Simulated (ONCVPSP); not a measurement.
# Building the ONCV potential for Pu (PBE, scalar-relativistic).

Input for ONCVPSP 4.0.1:

```
# ATOM AND REFERENCE CONFIGURATION
# atsym  z   nc   nv     iexc    psfile
  Pu 94.00   12    4        4      upf
#
#   n    l    f
    1    0    2.00
    2    0    2.00
    2    1    6.00
    3    0    2.00
    3    1    6.00
    3    2   10.00
    4    0    2.00
    4    1    6.00
    4    2   10.00
    4    3   14.00
    5    0    2.00
    5    1    6.00
    5    2   10.00
    5    3    5.00
    6    0    2.00
    6    1    6.00
#
# PSEUDOPOTENTIAL AND OPTIMIZATION
# lmax
    3
#
#   l,   rc,      ep,       ncon, nbas, qcut
    0    2.25    0.00    4    7    5.30
    1    2.85    0.00    5    8    5.20
    2    1.30    0.00    5   10   12.70
    3    1.30    0.00    4    8   12.70
#
# LOCAL POTENTIAL
# lloc, lpopt,  rc(5),   dvloc0
    3    5    1.30    0.00
#
# VANDERBILT-KLEINMAN-BYLANDER PROJECTORs
# l, nproj, debl
    0    1    0.40
    1    2    1.40
    2    3    2.50
    3    0    2.50
#
# MODEL CORE CHARGE
# icmod, fcfact, rcfact
    3    2.00    1.25
#
# LOG DERIVATIVE ANALYSIS
# epsh1, epsh2, depsh
   -6.00    5.00    0.04
#
# OUTPUT GRID
# rlmax, drl
    6.00    0.01
#
# TEST CONFIGURATIONS
# ncnf
    4
# nvcnf
#   n    l    f
    5
    5    2   10.00
    5    3    6.00
    6    0    2.00
    6    1    6.00
    7    0    2.00
#
    5
    5    2   10.00
    5    3    6.00
    6    0    2.00
    6    1    6.00
    7    0    1.00
#
    4
    5    2   10.00
    5    3    6.00
    6    0    2.00
    6    1    6.00
#
    5
    5    2   10.00
    5    3    6.00
    6    0    2.00
    6    1    6.00
    7    1    1.00
#
```

Command:

```bash
oncvpsp.x < Pu.dat > Pu.out
```

Output (shortened: citation, most of the input echo, consistency checks and plot data are left out):

```
ONCVPSP  (Optimized Norm-Conservinng Vanderbilt PSeudopotential)
scalar-relativistic version 4.0.1

#   n    l    f        energy (Ha)
    1    0    2.00    -4.4995160E+03
    2    0    2.00    -8.4901940E+02
    2    1    6.00    -6.9941006E+02
    3    0    2.00    -2.1657058E+02
    3    1    6.00    -1.7528960E+02
    3    2   10.00    -1.4083389E+02
    4    0    2.00    -5.6598314E+01
    4    1    6.00    -4.3135787E+01
    4    2   10.00    -3.0051007E+01
    4    3   14.00    -1.6331314E+01
    5    0    2.00    -1.3420483E+01
    5    1    6.00    -9.2150952E+00
    5    2   10.00    -4.9079267E+00
    5    3    5.00    -1.0415956E+00
    6    0    2.00    -2.7700608E+00
    6    1    6.00    -1.7535035E+00

Reference configufation results
  iterations    20
  all-electron total energy (Ha)   -2.95695900D+04

Begin loop to  construct optimized pseudo wave functions
and semi-local pseudopoentials for all angular momenta

Calculating optimized projector #   1

 for l=   0

    Fraction of norm inside rc  0.958831
    Optimizing pswf for qcut=   5.29 a_B^-1,  ecut=  14.02 Ha
    Residual kinetic energy error=  9.09D-06 Ha

    Energy error per electron        Cutoff
         Ha          eV             Ha
         0.01000     0.27211        7.95
         0.00100     0.02721       10.41
         0.00010     0.00272       12.25
         0.00001     0.00027       14.67

WARNING wellstate: moderately localized bound state found for n= 7 l=  1
WARNING scattering state with energy  0.05000000
WARNING will be used for the first projector

   Wellstate for l =  1  n =  8
     eigenvalue =   0.0500
     asymptotic potential =   0.5500
     half-point radius =  5.1267

Calculating optimized projector #   1

 for l=   1

    Fraction of norm inside rc  0.964223
    Optimizing pswf for qcut=   5.21 a_B^-1,  ecut=  13.55 Ha
    Residual kinetic energy error=  2.81D-06 Ha

    Energy error per electron        Cutoff
         Ha          eV             Ha
         0.01000     0.27211        3.88
         0.00100     0.02721        8.11
         0.00010     0.00272       10.68
         0.00001     0.00027       12.53

Calculating optimized projector #   2

 for l=   1

    Fraction of norm inside rc  0.146122
    Optimizing pswf for qcut=   5.21 a_B^-1,  ecut=  13.55 Ha
    Residual kinetic energy error=  9.80D-06 Ha

    Energy error per electron        Cutoff
         Ha          eV             Ha
         0.01000     0.27211        3.83
         0.00100     0.02721        8.36
         0.00010     0.00272       11.33
         0.00001     0.00027       14.23

WARNING wellstate: negative energy specified for n= 6 l=  2
WARNING scattering state with energy  0.25000000
WARNING will be used for the first projector

   Wellstate for l =  2  n =  7
     eigenvalue =   0.2500
     asymptotic potential =   0.7500
     half-point radius =  2.8226

   Wellstate for l =  2  n =  8
     eigenvalue =   2.7500
     asymptotic potential =   3.2500
     half-point radius =  2.7212

Calculating optimized projector #   1

 for l=   2

    Fraction of norm inside rc  0.930566
    Optimizing pswf for qcut=  12.69 a_B^-1,  ecut=  80.54 Ha
    Residual kinetic energy error=  5.02D-07 Ha

    Energy error per electron        Cutoff
         Ha          eV             Ha
         0.01000     0.27211       39.73
         0.00100     0.02721       47.66
         0.00010     0.00272       54.27
         0.00001     0.00027       59.33

Calculating optimized projector #   2

 for l=   2

    Fraction of norm inside rc  0.026014
    Optimizing pswf for qcut=  12.69 a_B^-1,  ecut=  80.54 Ha
    Residual kinetic energy error=  8.45D-08 Ha

    Energy error per electron        Cutoff
         Ha          eV             Ha
         0.01000     0.27211       30.16
         0.00100     0.02721       40.22
         0.00010     0.00272       48.20
         0.00001     0.00027       54.72

Calculating optimized projector #   3

 for l=   2

    Fraction of norm inside rc  0.031535
    Optimizing pswf for qcut=  12.69 a_B^-1,  ecut=  80.54 Ha
    Residual kinetic energy error=  2.08D-07 Ha

    Energy error per electron        Cutoff
         Ha          eV             Ha
         0.01000     0.27211       32.66
         0.00100     0.02721       42.25
         0.00010     0.00272       50.17
         0.00001     0.00027       55.98

Calculating optimized projector #   1

 for l=   3

    Fraction of norm inside rc  0.584769
    Optimizing pswf for qcut=  12.69 a_B^-1,  ecut=  80.54 Ha
    Residual kinetic energy error=  1.87D-06 Ha

    Energy error per electron        Cutoff
         Ha          eV             Ha
         0.01000     0.27211       49.79
         0.00100     0.02721       60.72
         0.00010     0.00272       68.91
         0.00001     0.00027       75.37

Construct Vanderbilt / Kleinmman-Bylander projectors

B matrix Hermiticity error, ll=   1
   1   2   -1.5117E-04

  Orthonormal projector coefficients  1.1797E+01  8.1202E-01

B matrix Hermiticity error, ll=   2
   1   2   -8.2141E-04
   1   3    1.1878E-03
   2   3    9.8408E-05

  Orthonormal projector coefficients  7.6223E+00  1.9344E+00 -2.9145E-01

Model core correction analysis
  based on d2Exc/dn_idn_j

d2excae - all-electron derivatives

   -2.560726D-02   -1.530634D-02   -8.491587D-03   -4.285764D-03
   -1.530640D-02   -1.618199D-02   -1.618760D-02   -1.280979D-02
   -8.491475D-03   -1.618741D-02   -2.285997D-02   -1.877135D-02
   -4.285704D-03   -1.280950D-02   -1.877122D-02   -2.146877D-02

d2excps - pseudofunction derivatives with no core correction

   -3.791671D-02   -1.999366D-02   -1.481869D-02   -7.285577D-03
   -1.999389D-02   -1.869892D-02   -1.817200D-02   -1.481462D-02
   -1.481882D-02   -1.817189D-02   -2.030620D-02   -1.788262D-02
   -7.285605D-03   -1.481440D-02   -1.788248D-02   -2.031711D-02

rms 2nd derivative error    4.508393E-03

rmatch, rhocmatch    0.7064   40.2298

Teter function model core charge with specified parameters

d2excps - pseudofunction derivatives with core correction

   -3.243072D-02   -1.840175D-02   -1.358107D-02   -6.968188D-03
   -1.840187D-02   -1.819348D-02   -1.789321D-02   -1.474264D-02
   -1.358110D-02   -1.789310D-02   -2.014571D-02   -1.783713D-02
   -6.968195D-03   -1.474241D-02   -1.783699D-02   -2.031455D-02

rms 2nd derivative error    3.159342E-03

Pseudoatom total energy -264.768276

Diagnostic tests using Vanderbilt-Kleinman-Bylander pseudopotentials
  1 or more projectors used as specified by nproj input data

   l    rcore       rmatch      e in        delta e   norm test  slope test

   0   2.2545942   2.3230486  -2.7700608   0.0000006   1.0000027   0.9999952

   1   2.8640963   2.9510565  -1.7535035   0.0000006   1.0001210   1.0001191
   1   2.8640963   2.9510565   0.0500000   0.0000074   1.0001025   1.0001025

   2   1.3003317   1.3398126  -4.9079267  -0.0000069   1.0004100   1.0004346
   2   1.3003317   1.3398126   0.2500000   0.0002502   1.0006213   1.0006213
   2   1.3003317   1.3398126   2.7500000   0.0003771   1.0006320   1.0006320

   3   1.3003317   1.3398126  -1.0415956   0.0000264   1.0000097   0.9999608

 Testing for bound ghosts
   n   l    E NL Schr. Eq   E Basis Diag.   E Cutoff

       0                      -11.954337     25.42  WARNING - GHOST(-)
   1   0       -2.770060       -2.769497     25.42

       1                       -3.674108     37.22  WARNING - GHOST(-)
   2   1       -1.753503       -1.753420     37.22

   3   2       -4.907934       -4.907933    402.12

 Testing for highly-localized positive-energy ghosts
       l    <radius>/rc     E Basis Diag.   E Cutoff

Test configuration 0

   n   l     f        eae           eps        diff
   1   0  2.0000-4499.51598156
   2   0  2.0000 -849.01940014
   2   1  6.0000 -699.41005837
   3   0  2.0000 -216.57058256
   3   1  6.0000 -175.28960418
   3   2 10.0000 -140.83389299
   4   0  2.0000  -56.59831364
   4   1  6.0000  -43.13578713
   4   2 10.0000  -30.05100664
   4   3 14.0000  -16.33131412
   5   0  2.0000  -13.42048286
   5   1  6.0000   -9.21509518
   5   2 10.0000   -4.90792669   -4.90793357   -6.88D-06
   5   3  5.0000   -1.04159560   -1.04156921    2.64D-05
   6   0  2.0000   -2.77006083   -2.77006019    6.37D-07
   6   1  6.0000   -1.75350353   -1.75350289    6.42D-07

    Total energies and differences
      AE_ref= -2.95695900D+04  AE_tst= -2.95695900D+04  dif=  0.00D+00
      PS_ref= -2.64768276D+02  PS_tst= -2.64768276D+02  dif=  0.00D+00
      PSP excitation error=  0.00D+00

Test configuration 1

psatom: WARNING lschvkbb convergence error n,l,iter=   2   0   2
ea(ii),et,emin,emax -5.363202E-01 -5.899523E-01 -5.899523E-01 -5.899523E-01
run_config: WARNING for fully non-local PS atom, stg. 2
 WARNING no output for configuration 2

Test configuration 2

psatom: WARNING lschvkbb convergence error n,l,iter=   2   0   2
ea(ii),et,emin,emax -5.363202E-01 -5.899523E-01 -5.899523E-01 -5.899523E-01
run_config: WARNING for fully non-local PS atom, stg. 2
 WARNING no output for configuration 3

Test configuration 3

   n   l     f        eae           eps        diff
   1   0  2.0000-4498.98992567
   2   0  2.0000 -848.48494172
   2   1  6.0000 -698.87613484
   3   0  2.0000 -216.02736549
   3   1  6.0000 -174.74642569
   3   2 10.0000 -140.29101199
   4   0  2.0000  -56.05690746
   4   1  6.0000  -42.59475092
   4   2 10.0000  -29.50998567
   4   3 14.0000  -15.78934071
   5   0  2.0000  -12.88213240
   5   1  6.0000   -8.68016265
   5   2 10.0000   -4.38052676   -4.38331600   -2.79D-03
   5   3  6.0000   -0.55909004   -0.56119562   -2.11D-03
   6   0  2.0000   -2.29366291   -2.29188492    1.78D-03
   6   1  6.0000   -1.31333919   -1.31223747    1.10D-03

    Total energies and differences
      AE_ref= -2.95695900D+04  AE_tst= -2.95703861D+04  dif= -7.96D-01
      PS_ref= -2.64768276D+02  PS_tst= -2.65564129D+02  dif= -7.96D-01
      PSP excitation error= -2.52D-04

Test configuration 4

   n   l     f        eae           eps        diff
   1   0  2.0000-4498.77944914
   2   0  2.0000 -848.27537496
   2   1  6.0000 -698.66651179
   3   0  2.0000 -215.81863119
   3   1  6.0000 -174.53769104
   3   2 10.0000 -140.08225232
   4   0  2.0000  -55.84817556
   4   1  6.0000  -42.38601220
   4   2 10.0000  -29.30126114
   4   3 14.0000  -15.58069159
   5   0  2.0000  -12.67353163
   5   1  6.0000   -8.47142950
   5   2 10.0000   -4.17152761   -4.17412135   -2.59D-03
   5   3  6.0000   -0.35045238   -0.35238752   -1.94D-03
   6   0  2.0000   -2.08368384   -2.08187114    1.81D-03
   6   1  6.0000   -1.10413997   -1.10301313    1.13D-03
   7   1  1.0000   -0.21539084   -0.21529848    9.24D-05

    Total energies and differences
      AE_ref= -2.95695900D+04  AE_tst= -2.95706733D+04  dif= -1.08D+00
      PS_ref= -2.64768276D+02  PS_tst= -2.65851414D+02  dif= -1.08D+00
      PSP excitation error= -1.80D-04
```

Note: ghosts flagged at negative energy: s at -325.3 eV, p at -100.0 eV; no localised positive-energy state flagged. A true bound ghost makes a file unfit for plane-wave use.

The run took about 5 s on one core of a shared server CPU.
